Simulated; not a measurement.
Values are calculated unless marked as measured or tabulated.
Tm, 69 electrons, occupied as [Kr] 4d10 4f13 5s2 5p5.5 6s2 5d0.5 (fractional occupations, a model configuration).

Code: a radial shooting solver on a logarithmic mesh with Libxc functionals. Model: scalar-relativistic Kohn-Sham, PBE, spin-unpolarised, spherical densities, finite nucleus; Fermi nuclear charge, rms radius 5.2256 fm.

Energy parts (hartree):
total: -13565.5181
kinetic: 14741.5131
electron-nucleus: -33335.4714
Hartree: 5313.4664
exchange-correlation: -285.0262

Orbitals (lengths in bohr, moments of r in powers of bohr; r(max) is where P^2 peaks; r(90%) holds 90 % of the orbital's charge):
orbital	occ.	eigenvalue (hartree)	r(max)	r(90%)	<r^4>
1s	2	-2178.407	0.01261	0.0363	8.080e-07
2s	2	-367.6036	0.07189	0.131	0.0001249
2p	6	-324.6232	0.05854	0.123	0.00009540
3s	2	-82.66468	0.2032	0.324	0.004692
3p	6	-69.64499	0.2002	0.329	0.004968
3d	10	-53.56042	0.1633	0.311	0.003886
4s	2	-16.33577	0.4644	0.715	0.1141
4p	6	-12.05780	0.4857	0.769	0.1515
4d	10	-6.37354	0.5012	0.860	0.2361
5s	2	-2.02584	1.090	1.77	4.317
5p	5.5	-1.04639	1.250	2.16	9.523
4f	13	-0.17934	0.4961	1.40	3.006
6s	2	-0.15645	3.234	5.71	457.2
5d	0.5	-0.05225	1.981	5.54	458.4
6p	0	-0.04674	4.501	8.62	2376

The highest occupied level is 5d at -1.422 eV. Summed over all electrons, <r^2> = 75.97 bohr^2, which gives a Langevin (diamagnetic) susceptibility term of -60.2 x 10^-6 cm^3/mol. The electron density at the nucleus is 1.002e+06 e/bohr^3 (large components only). The density falls to 0.001 e/bohr^3 at r = 5.11 bohr.

Cost: the run behind this took 0.21 s (wall time) on one thread (processor not recorded).
